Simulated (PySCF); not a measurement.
C$_{6}$H$_{5}$CuO, charge +1, doublet, at the geometry of the source list (the multiplicity is a formal guess).

PySCF was given this input:
```python
from pyscf import gto, scf, dft

mol = gto.M(
    atom='''
Cu    0.52210000    0.22760000    0.87150000
C    -1.36000000   -0.37300000    0.03070000
C    -0.37400000   -1.32420000   -0.31370000
C     0.61420000   -0.67010000   -1.08020000
C     0.23970000    0.68570000   -1.21030000
C    -0.97990000    0.86930000   -0.52410000
H    -2.27850000   -0.57650000    0.55420000
H    -0.41180000   -2.37850000   -0.09940000
H     1.46170000   -1.13940000   -1.54970000
H     0.75220000    1.42950000   -1.79600000
H    -1.55940000    1.77620000   -0.49780000
O     1.97340000    0.86150000    3.28510000
C     1.40040000    0.61180000    2.32980000
''',
    basis='6-31g',
    charge=1,
    spin=1,
    verbose=4,
)

mf = dft.UKS(mol)
mf.xc = 'b3lyp'
mf.kernel()
```

Task: Estimate the nuclear repulsion energy that B3LYP/6-31G (PySCF) returns for this input.

Result: 566.9371 Eh

Task: Give the Mulliken (on the basis functions themselves) charges in atom order at the level B3LYP/6-31G.

Result: Cu1 0.38, C2 -0.13, C3 -0.17, C4 -0.15, C5 -0.15, C6 -0.17, H7 0.24, H8 0.23, H9 0.24, H10 0.24, H11 0.23, O12 -0.16, C13 0.37

Task: What is the computed <S^2> (B3LYP/6-31G)?

Result: 0.758

Task: Estimate the HOMO energy that B3LYP/6-31G returns for this input.

Result: -11.60 eV

These values belong to the state on which the SCF converged, which isn't shown to be the lowest.
